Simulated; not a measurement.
One change: `CC(C)[NH][AlH][F]` becomes `CC(C)[NH][GaH][F]`.

PBE0-D4/def2-TZVP geometries, multiplicity 1. Each molecule was computed in one conformer, which needn't be the lowest.

Scalar relativity is left out up to krypton.

```csv
property,`CC(C)[NH][AlH][F]`
HOMO–LUMO gap (PBE/def2-TZVPP) / eV,4.78
LUMO energy (B3LYP/def2-TZVPP) / eV,-0.44
LUMO energy (ωB97M-V/def2-TZVPP) / eV,1.32
HOMO–LUMO gap (B3LYP/def2-TZVPP) / eV,6.39
HOMO energy (ωB97M-V/def2-TZVPP) / eV,-9.39
HOMO energy (B3LYP/def2-TZVPP) / eV,-6.83
```

(1) What does the change do to each property? (Estimate.)

## Answers

(1) Computed: 
```json
{"property": "HOMO–LUMO gap (PBE/def2-TZVPP) / eV", "`CC(C)[NH][GaH][F]`": "4.48", "shift": "-0.30"}
{"property": "LUMO energy (B3LYP/def2-TZVPP) / eV", "`CC(C)[NH][GaH][F]`": "-0.77", "shift": "-0.33"}
{"property": "LUMO energy (ωB97M-V/def2-TZVPP) / eV", "`CC(C)[NH][GaH][F]`": "1.16", "shift": "-0.16"}
{"property": "HOMO–LUMO gap (B3LYP/def2-TZVPP) / eV", "`CC(C)[NH][GaH][F]`": "6.04", "shift": "-0.35"}
{"property": "HOMO energy (ωB97M-V/def2-TZVPP) / eV", "`CC(C)[NH][GaH][F]`": "-9.33", "shift": "0.06"}
{"property": "HOMO energy (B3LYP/def2-TZVPP) / eV", "`CC(C)[NH][GaH][F]`": "-6.80", "shift": "0.03"}
```

With PBE0 the HOMO rises by 0.05 eV and the LUMO falls by 0.28 eV, so the gap narrows by about 0.33 eV. PBE moves the HOMO by 0.02 eV and ωB97M-V by 0.06 eV.

B3LYP here is the variant with VWN-RPA as its local correlation; programs differ in this.

Positive LUMOs are unbound, so they and the gaps depend on the basis.

Wall times of runs on species here (15 atoms): PBE0-D4/def2-TZVPP single point (2 runs), 12 to 22 s each; wB97M-V/def2-TZVPP single point (2 runs), 8 to 35 s each; PBE0-D4/def2-TZVP relaxation (2 runs), 41 to 54 s each. They ran on one NVIDIA H100 GPU, with 2 threads of AMD EPYC 7R13. The hosts and some GPUs were shared with other jobs. The program was a development build.
